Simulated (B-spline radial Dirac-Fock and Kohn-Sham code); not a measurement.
## Sg: scattering cross sections and density moments

System: the free seaborgium atom in the configuration [Rn] 5f14 6d4 7s2 (predicted ground configuration).

Method: relativistic Hartree-Fock (Dirac-Fock) wave functions, averaged over the configuration. Computed with a radial finite-basis atomic code.

| Property | Result |
| --- | --- |
| Sum of ⟨r⟩ | 60.47 bohr |
| Sum of ⟨r²⟩ | 86.63 bohr² |
| Sum of ⟨1/r⟩ | 1036.4 per bohr |
| Langevin diamagnetic susceptibility | -68.6 × 10⁻⁶ cm³/mol |
| Lamb shielding (α²/3)Σ⟨1/r⟩ | 18400 ppm |

Coherent scattering is the Thomson cross section weighted by f₀², without anomalous dispersion; incoherent scattering is Klein-Nishina weighted by S. The Lamb formula is the non-relativistic shielding expression. Electron correlation is left out.

```
hν (keV)  coherent (b)  incoherent (b)  incoherent per electron (b)
       1          7209           1.514                       0.0143
       2          6627           3.999                       0.0377
       5          4845           10.50                       0.0991
  8.0478          3561           15.67                        0.148
      10          2987           18.45                        0.174
 17.4793          1741           26.60                        0.251
      20          1499           28.67                        0.270
      30         899.8           34.32                        0.324
      50         437.8           39.81                        0.376
     100         146.6           42.41                        0.400
     200         45.10           39.00                        0.368
     500         8.605           29.60                        0.279
    1000         2.328           22.05                        0.208
```

Incoherent scattering overtakes coherent scattering between 200 and 500 keV.
